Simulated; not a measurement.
## Ligand exchange: NaNH2 + C3H9AlO → NaOH + C3H10AlN

Gas-phase species: NaNH2 `[NH2][Na]`, singlet; C3H9AlO `C[CH](C)[AlH][OH]`, singlet; NaOH `[OH][Na]`, singlet; C3H10AlN `C[CH](C)[AlH][NH2]`, singlet. The partners trade NH2 for OH: Na–NH2 and Al–OH bonds give way to Na–OH and Al–NH2.

Shapes, held fixed at every level: PBE0-D4/def2-TZVP. Flexible molecules stand in one conformer, not always the lowest. Programs: an electronic-structure code. The zero-point and thermal change to 298 K, harmonic and unscaled (PBE0-D4/def2-TZVP), is +3.6 kJ/mol.

| level | kind | ΔH(298 K) (kJ/mol) | less CCSD(T)/def2-TZVPP |
| --- | --- | --- | --- |
| HF/def2-TZVPP | Hartree–Fock | -25.0 | -2.3 |
| PBE-D4/def2-TZVPP | GGA | -20.5 | +2.2 |
| r2SCAN-D4/def2-TZVPP | meta-GGA | -25.2 | -2.5 |
| PBE0-D4/def2-TZVPP | global hybrid | -24.1 | -1.4 |
| r2SCAN0-D4/def2-TZVPP | global hybrid | -26.4 | -3.7 |
| wB97X-V/def2-TZVPP | range-separated hybrid | -26.1 | -3.4 |
| MP2/def2-TZVPP | perturbation theory | -24.3 | -1.6 |
| CCSD(T)/def2-TZVPP | coupled cluster or CI | -22.7 | 0.0 |

The highest level, CCSD(T)/def2-TZVPP, gives ΔH(298 K) = -22.7 kJ/mol; the levels span -26.4 to -20.5. The column of differences is taken from that level and isn't an error. No measured value is set beside it here. Outer-core shells of Na are correlated, in sets that cover them unevenly. Sets without diffuse functions underbind ionic bonds of s-block metals.

Cost: 28 timed runs behind this (inputs of 3 to 15 atoms) took 0.55 s to 3.3 min of wall time each (median 3.6 s), on 2 to 4 threads of AMD EPYC 7B13 or AMD EPYC 7R13 (where recorded), plus one NVIDIA H100 GPU for 7 of the runs. Some hosts and some GPUs were shared, so the times are rough. The program was a development build.
